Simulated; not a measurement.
Reaction (redistribution): `C[O][Sn]([OH])([F])[Cl]` + `[NH2][AlH][Br]` → `[OH][Sn]([F])([Cl])[Br]` + `C[O][AlH][NH2]`

Isolated molecules relaxed with PBE0-D4/def2-TZVP; ΔE leaves out vibrations. CCSD(T)/CBS is the MP2 limit (def2-TZVPP, def2-QZVPP) plus CCSD(T) − MP2 in def2-TZVPP, frozen cores. This one scheme is used for every species. Elements past krypton have def2 core potentials. For Br, Sn outer-core shells are correlated without core-valence functions, which leaves a few kJ/mol of doubt a bond. Scalar relativity is left out up to krypton. Each species was taken in one conformer, which may not be the lowest.

```
                  species  HF/CBS(def2) energy (Eh)
`C[O][Sn]([OH])([F])[Cl]`                -962.49317
         `[NH2][AlH][Br]`               -2870.74549
`[OH][Sn]([F])([Cl])[Br]`               -3420.48154
         `C[O][AlH][NH2]`                -412.77395
```

(1) Work out ΔE.

Largest T1 diagnostic among the species: 0.014.

Answers

(1) ΔE = (-3420.48154) + (-412.77395) − (-962.49317) − (-2870.74549) = -0.01683 Eh = -0.46 eV. CCSD(T)/CBS gives -0.37 eV.

In def2-TZVPP, CCSD(T) changes the Hartree–Fock value by +0.09 eV (the triples alone add +0.02 eV) and MP2 changes it by +0.08 eV.

Wall times of runs on species here (6 to 10 atoms): PBE0-D4/def2-TZVPP single point (4 runs), 1.7 to 5.5 s each on 2 to 4 threads, plus one NVIDIA H100 GPU for one of the runs; PBE0-D4/def2-TZVP vibrational analysis (2 runs), 80 s to 2 min each on 2 to 4 threads. They ran on AMD EPYC 7R13 or Arm Neoverse V2 (where recorded). Some hosts and some GPUs were shared with other jobs. The program was a development build.
